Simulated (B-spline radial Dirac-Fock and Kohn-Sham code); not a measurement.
**Core-hole lifetimes of Sc²⁺**

System: scandium as Sc²⁺ in the configuration [Ar] 3d1, inside a Watson sphere of charge -2 and radius 3 Å (a model of the Madelung potential; inside it an electron's potential energy is raised by 9.6 eV).

The run's input, task.json:

```json
{"items": [{
  "Z": 21,
  "q": 2,
  "cfg": [[1, 0, 2], [2, 0, 2], [2, 1, 6], [3, 0, 2], [3, 1, 6], [3, 2, 1]],
  "A": 45,
  "rrms": 3.5459,
  "watson": [-2, 3.0],
  "do": ["binding", "quiet", "decay"],
  "holes": ["K", "L1", "L2", "L3", "M1", "M2", "M3"]
}]}
```

Launch: `python xray_run.py task.json out`

Method: independent-particle rates on relativistic LDA orbitals of the hole state (multipoles up to L = 3, Coulomb Auger matrix elements, transition energies from Dirac-Fock). Computed with a radial atomic solver.

Partial widths are in eV. Coster-Kronig decay leaves a hole in the same principal shell; its rates are the weakest part of the model, often 1.5 to 2.5 times too large and more for N holes. Holes without an open Auger channel, or with an unreliable SCF state, are not listed.

```tsv
hole	radiative	Auger	Coster-Kronig	total	fluorescence yield	lifetime (fs)
K	0.158	0.666	0	0.824	0.192	0.798
L1	0.000942	0.182	3.61	3.79	0.000248	0.174
L2	0.000158	0.235	0	0.235	0.000672	2.80
L3	0.000159	0.237	0	0.237	0.000672	2.77
```
